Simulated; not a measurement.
Program: an electronic-structure code.

input.yaml

```yaml
crystal:
  periodic: [false, false, false]
  atoms:
    - { symbol: Ge, position_ang: [-0.963729, -0.55782, 0.478776] }
    - { symbol: Si, position_ang: [0.984061, 0.515102, -0.447208] }
    - { symbol: F, position_ang: [0.501059, 1.762626, -1.375653] }
    - { symbol: H, position_ang: [1.863317, 1.06965, 0.604076] }
    - { symbol: H, position_ang: [1.759839, -0.397568, -1.313812] }
    - { symbol: H, position_ang: [-1.762012, 0.434145, 1.334531] }
    - { symbol: H, position_ang: [-1.861879, -1.092567, -0.644156] }
    - { symbol: H, position_ang: [-0.520556, -1.733466, 1.363447] }
basis:
  gaussian: { orbitals: def2-SVPD }
hamiltonian:
  xc: hf
neb:
  order_check: false
  images: 5
  f_tol: 0.03
  max_iterations: 8
  initial_path: linear
  final_atoms:
    - { symbol: Ge, position_ang: [-1.36509831, -0.55498411, 0.36637576] }
    - { symbol: Si, position_ang: [1.9844299, 0.59995351, 0.13847407] }
    - { symbol: F, position_ang: [-0.04803183, 0.19171379, -0.57529619] }
    - { symbol: H, position_ang: [1.87035898, 1.9732596, -0.48288115] }
    - { symbol: H, position_ang: [2.50091541, -0.07780249, -1.11039879] }
    - { symbol: H, position_ang: [-1.59919014, 0.39730855, 1.52785548] }
    - { symbol: H, position_ang: [-2.5142594, -0.60936195, -0.63073338] }
    - { symbol: H, position_ang: [-0.82902462, -1.9199849, 0.76660521] }
  n_images: 5
```

Run as:

```bash
$ dft run input.yaml --threads 2 --pin off --max-ram 3072MiB --backend cpu --events-out ev --progress --plain --runs-dir out
```

Problem. Does this input run?

Solution. The program refused the input.

```
Error: YAML parse error: error: line 31 column 3: unknown field `n_images`, expected one of images, spring, climbing, order_check, relax_end_points, f_tol, exx_force_gate, max_iterations, max_displacement, density_extrapolation, optimiser, initial_path, freeze_fraction, magnetization_jump, magnetization_bend, levels_near_fermi, parallel_images, constraints, final_atoms
  --> <input>:31:3
   |
29 |     - { symbol: H, position_ang: [-2.5142594, -0.60936195, -0.63073…
30 |     - { symbol: H, position_ang: [-0.82902462, -1.9199849, 0.766605…
31 |   n_images: 5
   |   ^ unknown field `n_images`, expected one of images, spring, climbing, order_check, relax_end_points, f_tol, exx_force_gate, max_iterations, max_displacement, density_extrapolation, optimiser, initial_path, freeze_fraction, magnetization_jump, magnetization_bend, levels_near_fermi, parallel_images, constraints, final_atoms
```

The run behind this (8 atoms in its input) lasted 0.03 s of wall time on 2 threads of Arm Neoverse N1. The host was shared, and the program was a development build.
